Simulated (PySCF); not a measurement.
An unknown shows these calculated signals:

1H NMR (400 MHz, computed): δ 8.98 (m, 1H), 7.70 (m, 1H), 7.41 (m, 1H), 7.35 (m, 1H), 7.31 (m, 1H), 2.36 (m, 2H), 1.09 (t, 3H).

13C{1H} NMR (computed): δ 209.3 (CH), 172.3 (C), 152.5 (C), 135.6 (CH), 132.4 (CH), 124.5 (CH), 121.0 (CH), 34.0 (CH2), 19.2 (CH3).

- coordinates at the GFN2-xTB level
- GIAO PBE0/pcSseg-1 shieldings
- run in PySCF 2.14.0 with density-fitted response routines
- isolated molecule, relativity neglected, rapidly exchanging positions averaged, one computed conformer

References, each an isolated molecule treated in the same way: TMS for 1H (31.72 ppm), 13C (186.93 ppm).

Which of these does the molecule contain: an ester, a CH3CH2 unit, a benzene ring, a non-aromatic C=C double bond, an S-methyl group?

Results:


- An ester: no.
- A CH3CH2 unit: yes (δC 19.2, 34.0; δH 1.09 (t), 2.36 (m)).
- A benzene ring: yes.
- A non-aromatic C=C double bond: no.
- An S-methyl group: no.

The data belong to SMILES CC/C=P\c1cccc(F)c1, C$_{9}$H$_{10}$FP; they needn't prove each group on their own.

Carbon signals by region: 2 in the far downfield region (above 160 ppm), 5 in the sp2 and nitrile region (100–160 ppm), 2 below 50 ppm. Above 160 ppm: 209.3, carbon double-bonded to a heavier main-group atom, 172.3, aromatic carbon bearing fluorine.

Splittings by 19F and 31P in the carbon and heteronuclear signals aren't shown, as no couplings were computed. Shifts are as computed. Against solution values, carbons near 30 ppm lie about +3 ppm off and those near 130 ppm about +5 ppm. Of 1211 compounds with measured shifts, 218 miss one by over three times the rms of a fit or turn the order of signals round; such compounds aren't used in these exercises. Multiplicities follow the n + 1 count of equivalent neighbours, as no J values were calculated; m marks all less simple cases, F and P coupling included.

Time and hardware: the PBE0/pcSseg-1 NMR shielding run behind this (21 atoms in its input) took 72 s of wall time on one thread of Arm Neoverse V1, with a peak memory of 1.1 GiB. The host was shared with other jobs, which can slow a run.
